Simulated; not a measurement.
A geometry optimisation was started from the structure below. Ge(Et)4, ligands placed rigidly round Ge3: trigonal monopyramidal.

```xyz
29

C     -0.0222    -0.9666     1.9308
C      0.3875     0.3564     1.2992
Ge     0.3875     0.3564    -0.7186
C      2.3980     0.3564    -0.7186
C      2.9889    -0.9726    -0.2720
C     -0.6229     2.1065    -0.7186
C     -2.1371     1.9610    -0.6797
C     -0.6174    -1.3841    -0.7186
C     -2.1040    -1.2139    -0.4423
H     -1.0099    -1.2674     1.5899
H      0.6822    -1.7533     1.6682
H     -0.0484    -0.8799     3.0162
H     -0.2914     1.1410     1.6334
H      1.3819     0.6301     1.6495
H      2.7586     1.1537    -0.0691
H      2.7427     0.5892    -1.7272
H      2.7128    -1.1891     0.7578
H      2.6228    -1.7852    -0.8964
H      4.0764    -0.9558    -0.3365
H     -0.2969     2.6901     0.1427
H     -0.3357     2.6664    -1.6092
H     -2.4485     1.4259     0.2151
H     -2.6173     2.9389    -0.6765
H     -2.4931     1.4116    -1.5487
H     -0.4757    -1.8689    -1.6853
H     -0.1765    -2.0413     0.0315
H     -2.2614    -0.7335     0.5212
H     -2.5680    -0.5948    -1.2076
H     -2.6129    -2.1773    -0.4309
```
Charge 0, spin multiplicity 1.

Question: Describe the outcome of relaxing it with PBE0/def2-SVP, restricted.

Answer: After 34 energy evaluations the energy has fallen by 173.6 kJ/mol and the intended bonds are there, in a shape that is tetrahedral. The end point (C2): minimum.

Final distances Ge3–C2 1.974 Å, Ge3–C4 1.975 Å, Ge3–C6 1.975 Å, Ge3–C8 1.974 Å; angles at Ge3 107, 109, 109, 110, 111, 111°.

Another start of this set ends 5.06 kJ/mol lower at this level (tetrahedral; that end against this one: another conformation, C–C–Ge–C torsions 57/63° against 40/59/61°; S4). Bonds are judged by distance (1.2 times the sum of covalent radii, 1.32 for bridging hydrogen, 1.5 where pieces are held stiffly; atoms across a flat four-ring of two O, N, S or halogen bridges, and doubly bridged s-block atoms, are not joined).
